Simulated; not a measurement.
Question: Charge is removed step by step from the 4s down level of Sr2+, starting from [Ar] 3d10 4s(up 1, down 1) 4p6. All-electron calculation, scalar-relativistic Kohn-Sham, PBEsol, spin-polarised, spherical densities, point nucleus. Program: a radial shooting solver on a logarithmic mesh with Libxc functionals. At the starting occupation the eigenvalue is -54.707 eV. Estimate the energy to remove one whole electron from this level, the eigenvalue at the end, and how far E(n) bends from a straight line.

Answer: Delta-SCF 61.855 eV; final eigenvalue -69.129 eV; the deviation from the straight line is -1.803 eV at 0.5 electron removed, the largest on the grid computed. Slater's transition state (half an electron removed) gives 61.838 eV. Integrating minus the eigenvalue over the occupation (Janak's theorem) gives 61.865 eV. In this scalar-relativistic scheme the density is built from large components alone, so the theorem holds only approximately. The mean slope of the eigenvalue, de/dn, is 14.4 eV per electron.

Run times: 11 timed runs behind this took 0.23 to 0.24 s of wall time each (median 0.24 s), on one thread (processor not recorded).
